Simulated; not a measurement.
Bond length: PBE against PBE0 for 6 species with Cl–Si bonds (Å; each level at its own relaxed geometries; where no basis is named, def2-TZVP; DFT functionals carry a dispersion term only where D3 is named).

```json
[
 {"species": "Si(Me)3Cl, singlet", "quantity": "mean Cl–Si bond", "PBE": "2.097", "PBE0": "2.081", "PBE − PBE0": "+0.016"},
 {"species": "Cl3H5Si3, [SiH3][SiH2][Si](Cl)(Cl)Cl (Cs), singlet", "quantity": "mean Cl–Si bond", "PBE": "2.064", "PBE0": "2.046", "PBE − PBE0": "+0.018"},
 {"species": "C2H9ClSi2 (SMILES C[C@@H]([SiH3])[SiH2]Cl), singlet", "quantity": "mean Cl–Si bond", "PBE": "2.082", "PBE0": "2.065", "PBE − PBE0": "+0.016"},
 {"species": "Cl2H4Si2 (SMILES Cl[SiH2][SiH2]Cl), singlet", "quantity": "mean Cl–Si bond", "PBE": "2.079", "PBE0": "2.063", "PBE − PBE0": "+0.016"},
 {"species": "C2H6Cl2Si2, C=[SiH]C[SiH](Cl)Cl (C1), singlet", "quantity": "mean Cl–Si bond", "PBE": "2.066", "PBE0": "2.049", "PBE − PBE0": "+0.017"},
 {"species": "Cl2H4O2Si2 (SMILES O[Si@H](Cl)O[SiH2]Cl), singlet", "quantity": "mean Cl–Si bond", "PBE": "2.072", "PBE0": "2.055", "PBE − PBE0": "+0.017"}
]
```

Over these rows PBE lies above PBE0 in 6 and below it in 0. Mean signed difference +0.017 Å (median +0.016), mean absolute 0.017 Å. Range: +0.016 (Si(Me)3Cl, singlet) to +0.018 (Cl3H5Si3, [SiH3][SiH2][Si](Cl)(Cl)Cl (Cs), singlet); nearest: Si(Me)3Cl, singlet; C2H9ClSi2 (SMILES C[C@@H]([SiH3])[SiH2]Cl), singlet; Cl2H4Si2 (SMILES Cl[SiH2][SiH2]Cl), singlet.

PBE0 is itself an approximate functional, so these are differences between two approximations. How the rows were picked: each rests on the lowest structure that PBE0 found for a species, here main-group singlets alone whose bonds of this kind lie within 0.06 Å of each other, and only if it has the bonds drawn (isomer and cluster sets apart). 35 such values of this class stand on points that pass the checks (modes over 15 cm⁻¹, clear bonding, no singlet with degenerate open orbitals and, where defined, T1 under 0.022 for singlets or 0.03 for open shells and <S²> within 0.1 of the pure value); species with a large T1 in CCSD(T) are not taken. For 34 of them PBE reaches like points (same bonds, angles within 12°, torsions within 30°, angle sums at three-coordinate atoms within 8°) that pass too; the other 1 are left out, so the spread may be understated. These 6, one a species, are a random draw from those not tabulated elsewhere. Differences are taken before rounding.
